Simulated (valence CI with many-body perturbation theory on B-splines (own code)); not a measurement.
The numbers below are computed, except where a source is named.
**Ac8+: what the settings do**

Method: valence CI with perturbative core correlation (CI+MBPT): three valence electrons over a frozen Dirac-Fock core [Xe] 4f14 5d10, a basis of 5 s, 5 p, 5 d, 5 f, 2 g functions for each j, with the one-electron correlation potential Σ1, the two-electron term Σ2, the three-electron term Σ3, Breit, model QED; selected CI, second order for the rest, scaled by the run's own slope (own B-spline code, finite nucleus).

No measured levels were compared; by estimate levels hold to about 250 cm⁻¹ or 0.2 % of their energy and the worst to 1 %, as in measured heavy ions of charge 2 to 7; those with d or f electrons hold less well.

The reference run has the lowest level (6s^2 6p1/2) J=1/2 and an ionisation energy of 115.121 eV. Its largest variational space holds 4344 state functions.

Levels are named by their leading jj configuration (3d3/2^4 stands for four electrons in 3d with j = 3/2), which in mixed levels can hold well under half, so a name can repeat and another be missing. Letters in brackets count levels of one name in rising energy.

Changed runs:
A. factor on the speed of light 1 → 100; QED terms on → off; scale of Σ1 1 → 0
B. size limit of the variational space 10000 → 1500
C. scale of Σ1 1 → 0.8
D. cutoff of virtual states (hartree) 15842 → 6.72 (bad on purpose)

Excitation energies of the reference run in cm⁻¹, and shifts in cm⁻¹:

```tsv
Level	Reference	A	B	C	D
(6s^2 6p3/2) J=3/2	75594	-75589	-0.1	-509	-1009
(6s 6p1/2^2) J=1/2	140026	-46181	0	-408	-765
(5f5/2 6s^2) J=5/2	187006	-113084	-0.5	-343	+1364
(5f7/2 6s^2) J=7/2	191431	-117508	-0.3	-509	+1243
(6s 6p1/2 6p3/2) J=3/2 [a]	196880	-103033	+0.5	-857	-1751
(6s 6p1/2 6p3/2) J=5/2	209753		+0.1	-898	-1724
(6s 6p1/2 6p3/2) J=3/2 [b]	226737	-109494	-0.2	-945	-1661
(6s 6p1/2 6p3/2) J=1/2	233366		0	-884	-1514
(6s 6p3/2^2) J=5/2	276862		+0.3	-1460	-2486
(6s^2 6d3/2) J=3/2	283775		-0.8	-1652	-1461
(6s^2 6d5/2) J=5/2	300435		-1.2	-1597	-1396
(5f5/2 6s 6p1/2) J=5/2	308479		-0.1	-745	+633
Ionisation energy (eV)	115.121	-11.241	0	-0.413	-0.341
```

A blank means that the level has no clear partner in that run.

Timing: 5 timed runs behind this took 35 to 74 s of wall time each (median 70 s), on one thread of Arm Neoverse V2. The hosts were shared, so the times are rough.
